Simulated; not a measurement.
`BO[SiH2]C#C` and `C#C[SiH2]CC` differ in one atom or group.

PBE0-D4/def2-TZVP geometries, multiplicity 1. Each molecule was computed in one conformer, which needn't be the lowest.

```csv
property,`BO[SiH2]C#C`
HOMO energy (PBE/def2-TZVPP) / eV,-7.04
size of the dipole moment (ωB97M-V/def2-TZVPP) / D,1.30
size of the dipole moment (B3LYP/def2-TZVPP) / D,1.29
HOMO–LUMO gap (B3LYP/def2-TZVPP) / eV,7.23
HOMO–LUMO gap (PBE/def2-TZVPP) / eV,5.26
HOMO energy (PBE0/def2-TZVPP) / eV,-8.46
```

(1) What does the change do to each property? (Best estimate.)

Answers

(1) The program gave:
| property | `C#C[SiH2]CC` | shift |
| --- | --- | --- |
| HOMO energy (PBE/def2-TZVPP) / eV | -6.82 | 0.22 |
| size of the dipole moment (ωB97M-V/def2-TZVPP) / D | 0.85 | -0.45 |
| size of the dipole moment (B3LYP/def2-TZVPP) / D | 0.85 | -0.44 |
| HOMO–LUMO gap (B3LYP/def2-TZVPP) / eV | 7.56 | 0.33 |
| HOMO–LUMO gap (PBE/def2-TZVPP) / eV | 5.86 | 0.60 |
| HOMO energy (PBE0/def2-TZVPP) / eV | -8.02 | 0.44 |

With PBE0 the HOMO rises by 0.44 eV and the LUMO rises by 0.76 eV, so the gap widens by about 0.32 eV. PBE moves the HOMO by 0.22 eV and ωB97M-V by 0.48 eV. Dipoles are sizes alone; their direction can turn.

B3LYP here is the variant with VWN-RPA as its local correlation; programs differ in this.

Positive LUMOs are unbound, so they and the gaps depend on the basis.

Wall-clock times of runs on species here (10 to 13 atoms): PBE0-D4/def2-TZVPP single point (2 runs), 2.9 to 3.1 s each on 2 to 4 threads; B97M-V/def2-TZVPP single point, 8.5 s on 2 threads; PBE0-D4/def2-TZVP relaxation (2 runs), 23 to 25 s each on 2 to 4 threads; PBE0-D4/def2-TZVP vibrational analysis, 2.5 min on 2 threads. They ran on Arm Neoverse V2 or Intel Xeon Platinum 8488C. The hosts were shared with other jobs. The program was a development build.
